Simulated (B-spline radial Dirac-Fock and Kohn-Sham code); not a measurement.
# How the levels of einsteinium move as electrons are removed

These are calculated numbers from a B-spline atomic structure program; the model is Dirac-Fock energy differences between relaxed states, corrected for Breit and QED terms. Each ion is free and in its tabulated ground configuration. Correlation and solid-state effects are left out.

Reference: Es²⁹⁺, [Xe] 4f14 5d2, with K (1s) 139242.1 eV, L1 (2s) 27640.9 eV, M1 (3s) 7825.1 eV, M4 (3d3/2) 5456.3 eV, N7 (4f7/2) 1352.9 eV, Kα1 (K-L3) 118010.6 eV, Kβ1 (K-M3) 133138.2 eV, Lα1 (L3-M5) 16024.3 eV. Shifts from it, in eV (a dash: the subshell is empty, belongs to an open shell averaged over j, or its hole state is left out as unreliable):

```tsv
ion	configuration	K (1s)	L1 (2s)	M1 (3s)	M4 (3d3/2)	N7 (4f7/2)	Kα1	Kβ1	Lα1
Es³⁰⁺	[Xe] 4f14 5d1	+47.8	+47.6	+45.6	+45.7	+42.5	+0.21	+2.42	+1.96
Es³¹⁺	[Xe] 4f14	+96.3	+95.9	+91.8	+92.1	+85.6	+0.45	+4.95	+4.00
Es³²⁺	[Kr] 4d10 4f14 5s2 5p5	+151.6	+148.1	+141.2	+141.8	+131.8	+3.72	+11.16	+6.47
Es³³⁺	[Kr] 4d10 4f14 5s2 5p4	+207.6	+201.0	+191.1	+192.0	+178.4	+7.17	+17.64	+8.94
Es³⁴⁺	[Kr] 4d10 4f14 5s2 5p3	+264.4	+254.5	+241.6	+242.8	+225.4	+10.66	+24.26	+11.57
Es³⁵⁺	[Kr] 4d10 4f14 5s2 5p2	+321.9	+308.6	+292.7	+294.1	+273.0	+14.27	+31.09	+14.27
Es³⁶⁺	[Kr] 4d10 4f14 5s2 5p1	+380.1	+363.4	+344.3	+346.1	+320.9	+17.99	+38.14	+17.05
Es³⁷⁺	[Kr] 4d10 4f14 5s2	+439.2	+418.8	+396.4	+398.5	+369.3	+21.82	+45.40	+19.92
Es³⁸⁺	[Kr] 4d10 4f14 5s1	+500.7	+476.5	+450.7	+454.3	+420.7	+24.83	+51.77	+22.79
```

Over this range K (1s) moves by +500.7 eV and Kα1 by +24.8 eV: a line is a difference of two levels that shift in the same direction.
